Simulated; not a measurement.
## Which method gave which barrier?

Saddle point of CH4AlClF2, singlet (CH₃AlF₂ ([CH3][Al]([F])[F]) + HCl → AlClF₂ ([F][Al]([F])[Cl]) + CH₄; bonds formed: C2–H5; dative contacts that become bonds: Al1–Cl6; bonds broken: Al1–C2, H5–Cl6), PBE0-D4/def2-TZVP structure:

```
atom    x (Å)    y (Å)    z (Å)
 Al1  -1.0589   0.0244   0.0721
  C2   0.8505  -0.5733  -0.0902
  F3  -1.9651  -0.1598  -1.2872
  F4  -1.7620  -0.2348   1.5357
  H5   0.5708   1.0826   0.0233
 Cl6  -0.2471   2.2544   0.0931
  H7   0.8875  -1.3676   0.6649
  H8   1.7821  -0.0149   0.0760
  H9   0.9424  -1.0110  -1.0876
```

Program: an electronic-structure code. Basis: def2-TZVPP, with def2-QZVPP for the basis limit. Cores are frozen in the correlated methods. Extrapolation: Hartree–Fock as exp(−7.88 √X), correlation as X^−2.97. Four methods, as single points on the PBE0-D4 structures, gave these electronic barriers from the start structure: 0.363, 0.465, 0.525, 0.936 eV.

**Question.** The methods were, in alphabetical order, BLYP-D4, HF, MP2, r2SCAN-D4. Which gave which? (Judge from chemistry; the calculation decides.)

**Answer.** The calculation gives: r2SCAN-D4 0.363; BLYP-D4 0.465; MP2 0.525; HF 0.936 eV. For comparison, CCSD(T) at an estimated basis limit (MP2 extrapolated from triple and quadruple zeta, plus CCSD(T) − MP2 in triple zeta) gives 0.563 eV.

No T1 diagnostic of these runs exceeds 0.012.

Hydrogen chloride, the by-product of chloride precursors, can attack films and sites by steps of this kind.

Labels in which every atom is bracketed show which atoms are joined, not bond orders.

For scale, one of the runs: CCSD(T)/def2-TZVPP, 233 basis functions, launched by `dft run in.yaml --threads 4 --pin off --events-out ev --progress --plain --max-ram 9574MiB`. Time: 2.4 min of wall clock on 4 CPU threads of an Intel Xeon; the host was shared. Peak host memory: 4.1 GiB.
